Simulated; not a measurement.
Values are calculated unless marked as measured or tabulated.
V3+, configuration [Ne] 3s2 3p5 3d2 4s1 (not the ground configuration). Code: a radial shooting solver on a logarithmic mesh with Libxc functionals. Model: non-relativistic Kohn-Sham, TPSS, spin-polarised, spherical densities, point nucleus; open shells are filled with parallel spins first; meta-GGA in the generalised Kohn-Sham scheme.

Normalised radial functions P(r) = r R(r), r in bohr:

```
   r/bohr * 3s up, o 3d up, + 3d down (the largest magnitude, 1.09, reaches the edge; | marks zero, & curves that meet)
 0.006194                             &  *
 0.009094                             &   *
  0.01346                             &     *
  0.01992                             &      *
  0.02924                             &       *
  0.04328                             &       *
  0.06354                             &    *
  0.09403                            *|&
   0.1392                   *         |  &
   0.2043              *              |    +o
   0.3024                   *         |         +o
   0.4439                             |       *        &
    0.657                             |                     +o  *
   0.9722                             |                      &   *
    1.427                             |             *  &
    2.112                             |  *    o+
    3.126                             * o+
     4.59                             &
    6.793                             &
```

3s up: eigenvalue -113.87 eV, 2 radial nodes at r = 0.0882, 0.382 bohr, <r> = 0.928 bohr, 90 % of the charge inside 1.38 bohr. 3d up: eigenvalue -46.132 eV, 0 radial nodes, <r> = 1.09 bohr, 90 % of the charge inside 1.78 bohr. 3d down (empty): eigenvalue -41.873 eV, 0 radial nodes, <r> = 1.11 bohr, 90 % of the charge inside 1.82 bohr.

The calculation behind this took 0.13 s of wall time on one thread of Arm Neoverse V2. The host was shared with other jobs, which can slow a run.
